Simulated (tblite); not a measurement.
CH₁₁ClS₂Si₄.
Numbering: `[CH3:1][S:2][Si:3]([SiH3:4])([SiH3:5])[S:6][SiH2:7][Cl:8]` (hydrogens: H9, H10, H11 on C1; H12, H13, H14 on Si4; H15, H16, H17 on Si5; H18, H19 on Si7)

Structure optimised with GFN2-xTB, isolated species.

**Question.** List the bond lengths, angles and torsions at this level.

**Answer.** 
| bond | length (Å) |
| --- | --- |
| C1–S2 | 1.816 |
| S2–Si3 | 2.187 |
| Si3–Si4, Si3–Si5 | 2.350 |
| Si3–S6 | 2.206 |
| S6–Si7 | 2.127 |
| Si7–Cl8 | 2.021 |
| C1–H9, C1–H10, C1–H11 | 1.086 |
| Si4–H12, Si5–H17 | 1.470 |
| Si4–H13 and 3 like bonds | 1.463 |
| Si7–H18, Si7–H19 | 1.449 |

Bonds in one row agree within 0.01 Å and their mean is given. A selection of angles:
| angle | degrees |
| --- | --- |
| C1–S2–Si3 | 97.0 |
| S2–Si3–Si4 | 107.8 |
| S2–Si3–S6 | 104.8 |
| Si4–Si3–Si5 | 123.2 |
| Si4–Si3–S6 | 102.7 |
| Si5–Si3–S6 | 109.4 |
| Si3–S6–Si7 | 107.0 |
| S6–Si7–Cl8 | 110.5 |

Dihedral angles: C1–S2–Si3–Si4 68° (synclinal); S2–Si3–S6–Si7 44° (synclinal); Si3–S6–Si7–Cl8 52° (synclinal). The mirror-image conformer, all signs reversed, is as good.

Si4 (SiH3 silicon) is distorted tetrahedral (angles from 106.4° to 114.1°). Si7 (chlorine-bound silicon) is distorted tetrahedral (angles from 103.0° to 115.3°). Of the pairs four or more bonds apart, Si5···Cl8 is among the closest relative to their van der Waals radii: 3.61 Å, 94 % of the sum of Bondi's values. Si3 (four-coordinate silicon) is distorted tetrahedral (angles from 102.7° to 123.2°). The 3 S–Si bonds span 2.127 Å (S6–Si7, drawn single) to 2.206 Å (Si3–S6, drawn single), a spread of 0.079 Å.

Point group: C1 (no symmetry element, even within 0.4 Å). Its GFN2-xTB frequencies are all real (lowest 24 cm⁻¹). The numbers are those of one conformer.

All values are computed, not measured.

Wall-clock times with 19 atoms in the input: GFN2-xTB harmonic vibrations run, 2.9 s; GFN2-xTB geometry optimisation, 7.2 s. They ran on one thread of Arm Neoverse N1. This isn't a like-for-like benchmark. The hosts were shared with other jobs.
